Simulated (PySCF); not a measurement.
# Po: excitation energy

Po [Xe] 4f14 5d10 6s2 6p4 (3P) → Po [Xe] 4f14 5d10 6s1 6p5 (3P), as a difference of total energies. All numbers are calculated (PySCF 2.14, scalar relativity by spin-free X2C-1e, in x2c-TZVPPall with one added diffuse shell each of s, p, d, f type (12s8p7d4f, 99 functions)). Correlated levels: valence: [Xe] 4f14 5d10 frozen; valence and next inner shell: [Kr] 4d10 4f14 frozen. The calculations carry no spin-orbit coupling.

```json
{"method": "UHF", "excitation energy (cm⁻¹)": "96004"}
{"method": "LDA", "excitation energy (cm⁻¹)": "91675"}
{"method": "PBE", "excitation energy (cm⁻¹)": "90826"}
{"method": "PBE0", "excitation energy (cm⁻¹)": "92463"}
{"method": "r2SCAN", "excitation energy (cm⁻¹)": "92135"}
{"method": "PW91", "excitation energy (cm⁻¹)": "91050"}
{"method": "BLYP", "excitation energy (cm⁻¹)": "90946"}
{"method": "B97-3", "excitation energy (cm⁻¹)": "91909"}
{"method": "MP2 (valence)", "excitation energy (cm⁻¹)": "90035"}
{"method": "SCS-MP2 (valence)", "excitation energy (cm⁻¹)": "89135"}
{"method": "MP2 (valence and next inner shell)", "excitation energy (cm⁻¹)": "90931"}
{"method": "SCS-MP2 (valence and next inner shell)", "excitation energy (cm⁻¹)": "89783"}
```

Spin-orbit coupling is strong in these open shells (close to jj coupling). The scalar numbers leave it out and a first-order estimate fails, so it can dominate the gap to the real levels.

The upper state lies above the first ionisation limit, where it may autoionise and the basis confines it.
